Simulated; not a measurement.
Species: Db. Configuration: [Rn] 5f14 6d2 7s2 7p1 (not the ground configuration). All-electron calculation, scalar-relativistic Kohn-Sham, r2SCAN, spin-polarised, spherical densities, finite nucleus; open shells are filled with parallel spins first (spin-orbit coupling, left out, can overturn this in heavy ions); meta-GGA in the generalised Kohn-Sham scheme; Fermi nuclear charge, rms radius 5.96 fm (estimated from 0.836 A^(1/3) + 0.57 fm). Program: a radial shooting solver on a logarithmic mesh with Libxc functionals. Some entries of the table are withheld. Estimate them.

| orbital | occ. | eigenvalue (hartree) | <1/r> (bohr^-1) |
|---|---|---|---|
| 1s down | 1 | -5945.974 | 159.7 |
| 1s up | 1 | -5945.974 | 159.7 |
| 2s up | 1 | -1175.122 | 37.75 |
| 2s down | 1 | -1175.120 | 37.75 |
| 2p up | 3 | -920.8954 | 28.73 |
| 2p down | 3 | -920.8935 | 28.73 |
| 3s down | 1 | -309.6198 | 13.68 |
| 3s up | 1 | -309.6197 | 13.68 |
| 3p up | 3 | -240.8754 | 11.21 |
| 3p down | 3 | -240.8753 | 11.21 |
| 3d up | 5 | -193.0954 | 10.19 |
| 3d down | 5 | -193.0945 | 10.19 |
| 4s up | 1 | -85.32839 | 5.989 |
| 4s down | 1 | -85.32719 | 5.989 |
| 4p up | 3 | -62.96248 | 5.047 |
| 4p down | 3 | -62.96161 | 5.047 |
| 4d up | 5 | -44.66428 | 4.535 |
| 4d down | 5 | -44.66305 | 4.535 |
| 4f up | 7 | -26.79916 | 4.185 |
| 4f down | 7 | -26.79797 | 4.185 |
| 5s up | 1 | -20.57484 | 2.786 |
| 5s down | 1 | -20.57087 | 2.786 |
| 5p up | 3 | -13.34340 | 2.337 |
| 5p down | 3 | -13.34058 | 2.337 |
| 5d up | 5 | -6.90339 | 1.979 |
| 5d down | 5 | -6.90134 | 1.979 |
| 6s up | 1 | -3.25979 | 1.203 |
| 6s down | 1 | -3.24337 | 1.209 |
| 6p up | 3 | -1.51997 | 0.9186 |
| 6p down | 3 | -1.48039 | 0.9281 |
| 5f up | 7 | (1) | 1.465 |
| 5f down | 7 | (2) | 1.472 |
| 7s up | 1 | (3) | (4) |
| 7s down | 1 | (5) | (6) |
| 6d up | 2 | -0.20868 | 0.5488 |
| 6d down | 0 | -0.14501 | 0.5521 |
| 7p up | 1 | -0.09052 | 0.2761 |
| 7p down | 0 | -0.03327 | 0.2885 |

Answer. 
(1) 5f up eigenvalue (hartree): -0.99865
(2) 5f down eigenvalue (hartree): -0.98973
(3) 7s up eigenvalue (hartree): -0.32336
(4) 7s up <1/r> (bohr^-1): 0.4183
(5) 7s down eigenvalue (hartree): -0.26508
(6) 7s down <1/r> (bohr^-1): 0.4102

The run behind this took 0.37 s (wall time) on one thread (processor not recorded).
